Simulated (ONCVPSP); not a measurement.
Pseudopotential generation for N: ONCV, PBE, scalar-relativistic.

nitrogen, optimised norm-conserving Vanderbilt (ONCV), made with ONCVPSP 4.0.1 (PBE, scalar-relativistic). Core [He], reference 2s2 2p3. Waves: 2s: rc 1.00 bohr, ncon 5, nbas 9, qcut 7 1/bohr, 2 projectors, debl 3.8 Ha; 2p: rc 2.05 bohr, ncon 4, nbas 8, qcut 6.5 1/bohr, 2 projectors, debl 1 Ha. Local part: polynomial inside 0.65 bohr (lpopt 5, dvloc0 0 Ha). Core correction: Teter function, fcfact 3.5, rcfact 1.1.

All-electron outer shells of the reference configuration (PBE, scalar-relativistic, ld1.x):

```tsv
shell	level (eV)	outermost node (bohr)	outermost maximum (bohr)
1s	-384.72	–	0.15
2s	-18.58	0.32	1.02
2p	-7.09	–	0.98
```

(1) Estimate the cutoffs (Ha) at which the residual kinetic energy of the hardest occupied pseudo-wave falls to 1 and 0.1 mHa per electron.

(2) What does a ghost test show?

(3) Which valence shell sets the plane-wave cutoff?

(4) Tests: 2s2 2p2; 2s2 2p1; 2s2 2p0; 2s1 2p3. Which has the largest error in its energy relative to the reference configuration, and how large is it?

## Answers

(1) 32 Ha and 181 Ha.

(2) No bound ghost flagged; no localised positive-energy state flagged.

(3) 2s: 32 Ha for 1 mHa per electron, against 15 Ha for 2p.

(4) 2s2 2p0, with +2008 meV (all-electron minus pseudo) on +89.53 eV.

The ONCVPSP run behind this took 2 s of wall time on one thread (processor not recorded).
